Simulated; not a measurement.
Worked example: the enthalpy of C2H4Br2 + CH2BrF → C2H5Br + CHBr2F

Gas-phase species: C2H4Br2 (1,1-dibromoethane) `CC(Br)Br`, singlet; CH2BrF (bromofluoromethane) `FCBr`, singlet; C2H5Br (bromoethane) `CCBr`, singlet; CHBr2F (dibromofluoromethane) `FC(Br)Br`, singlet. The partners trade Br for H; both sit on C, so the bond types are kept.

Shapes, held fixed at every level: PBE0-D4/def2-TZVP. Programs: an electronic-structure code. The zero-point and thermal terms to 298 K, harmonic and unscaled (PBE0-D4/def2-TZVP), stand in the table.

At MP2/def2-SVP; 1 Eh = 2625.50 kJ/mol:

```
species   energy (Eh)  H(298 K) − E (kJ/mol)  tabulated ΔfH (kJ/mol)
C2H4Br2  -5222.954104                  164.1                   -36.3
 CH2BrF  -2711.000108                   91.8                  -212.4
 C2H5Br  -2651.217135                  186.9                   -63.1
 CHBr2F  -5282.734315                   68.1                  -179.5
```

Task: Work out the reaction enthalpy at 298 K from the calculation and from the table of heats.

Result: 
1. Electronic: (-2651.217135) + (-5282.734315) − [(-5222.954104) + (-2711.000108)] = 0.002762 Eh = +7.3 kJ/mol.
2. Zero-point and thermal: (186.9) + (68.1) − [(164.1) + (91.8)] = -0.9 kJ/mol.
3. Computed ΔH = +6.4 kJ/mol.
4. From the heats of formation (Active Thermochemical Tables): (-63.1) + (-179.5) − [(-36.3) + (-212.4)] = +6.1 kJ/mol.
5. Computed less tabulated: +0.3 kJ/mol. Tabulated heats carry uncertainties of their own.

Relativity is left out for Br. Outer-core shells of Br are correlated, in sets that cover them unevenly.

Time and hardware: 8 timed runs behind this (inputs of 5 to 8 atoms) took 0.7 s to 1.9 min of wall time each (median 11 s), on 2 to 4 threads of Arm Neoverse V1 or Arm Neoverse V2 (where recorded). Launch command of the longest: `dft run in.yaml --threads 4 --pin off --events-out ev --progress --plain --max-ram 10444MiB`. Some hosts were shared, so the times are rough. The program was a development build.
